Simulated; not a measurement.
All-electron atom: Ac III in [Rn] 7s1. Method: scalar-relativistic Kohn-Sham, PBE, spin-unpolarised, spherical densities, point nucleus; computed with a radial shooting solver on a logarithmic mesh with Libxc functionals.

Unscreened Slater integrals over Kohn-Sham orbitals (eV).

integral     value
F0(7s,7s)   6.6103
F0(7s,6p)   7.9512
G1(7s,6p)  0.88122
F0(7s,6s)   8.1692
G0(7s,6s)  0.39914
F0(7s,5d)   8.5606
G2(7s,5d)  0.36942
F0(6p,6p)   12.611
F2(6p,6p)   6.9195
F0(6p,6s)   13.724
G1(6p,6s)   8.6230
F0(6p,5d)   15.356
F2(6p,5d)   5.1547
G1(6p,5d)   1.6129
G3(6p,5d)   1.5132
F0(6s,6s)   15.360
F0(6s,5d)   18.061
G2(6s,5d)   3.2668
F0(5d,5d)   25.483
F2(5d,5d)   13.517
F4(5d,5d)   9.1796

The calculation behind this needed 0.2 s on one thread (processor not recorded).
